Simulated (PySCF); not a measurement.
## Distorted geometries of Lu(NCS)3

Lu(NCS)3 (singlet in the valence; each metal's 4f electrons, 14 of them, lie in its core potential, out of spins and levels). PySCF 2.14.0, RKS B3LYP, Lu lcecp-1-SVP with ECP60, N def2-SVP, C def2-SVP, S def2-SVP; non-relativistic Hamiltonian with scalar-relativistic core potentials where named; density fitting; no spin-orbit coupling. Relaxed geometry:

```xyz
10

Lu    0.0000    0.0000    0.0000
N     2.1367    0.0000    0.0000
C     3.3444    0.0000    0.0000
S     4.9262    0.0000    0.0000
N    -1.0683    1.8504    0.0000
C    -1.6722    2.8964    0.0000
S    -2.4631    4.2663    0.0000
N    -1.0684   -1.8504    0.0000
C    -1.6722   -2.8964    0.0000
S    -2.4631   -4.2662    0.0000
```

**Question.** Order these distorted geometries by energy above the relaxed one, lowest first.
A.
```xyz
10

Lu    0.0819    0.0385   -0.0881
N     2.1268   -0.1682    0.2140
C     3.3933   -0.0113    0.1001
S     4.9411   -0.0925   -0.0746
N    -1.1017    1.8846   -0.0562
C    -1.9080    2.8240    0.1310
S    -2.5005    4.3428   -0.0580
N    -1.0470   -1.8041    0.1455
C    -1.5300   -2.9732   -0.1568
S    -2.4559   -4.0405   -0.1570
```
B.
```xyz
10

Lu    0.0373   -0.0219    0.0377
N     2.0990   -0.0036    0.0349
C     3.3683    0.0027    0.0107
S     4.9013    0.0208   -0.0357
N    -1.0789    1.8369   -0.0216
C    -1.6131    2.8791   -0.0318
S    -2.5007    4.2966   -0.0088
N    -1.0945   -1.8880    0.0327
C    -1.6734   -2.8782   -0.0368
S    -2.4452   -4.2445    0.0186
```
C.
```xyz
10

Lu    0.0307   -0.0338    0.0546
N     2.1454    0.0071    0.0141
C     3.3733    0.0189   -0.0323
S     4.8725   -0.0127    0.0214
N    -1.0510    1.8019   -0.0142
C    -1.6672    2.8977    0.0359
S    -2.4421    4.2702   -0.0177
N    -1.0805   -1.7934   -0.0229
C    -1.7024   -2.8774    0.0011
S    -2.4786   -4.2784   -0.0400
```

**Answer.** C (0.45 eV), B (0.66 eV), A (2.42 eV).

**Question.** Which forces (eV/Å) act in the one that lies 0.66 eV up?

**Answer.** 
```
Lu  -1.39 -0.25  0.01
N    5.12  0.00 -0.06
C   -6.07 -0.01  0.08
S    1.89  0.01 -0.03
N    1.85 -2.83 -0.02
C   -3.39  5.05  0.12
S    1.68 -2.33 -0.09
N    3.60  6.11  0.00
C   -2.73 -4.83  0.21
S   -0.56 -0.91 -0.22
```
Forces carry noise of the integration grid, about 0.01 to 0.03 eV/Å.

An lcecp potential fixes the number of 4f electrons, so in runs with it no electron can move into or out of that shell.

Cost: 4 timed runs behind this (inputs of 10 atoms) took 12 to 70 s of wall time each, on 4 threads of Intel Xeon 6975P-C (Granite Rapids). The hosts were shared, so the times are rough.
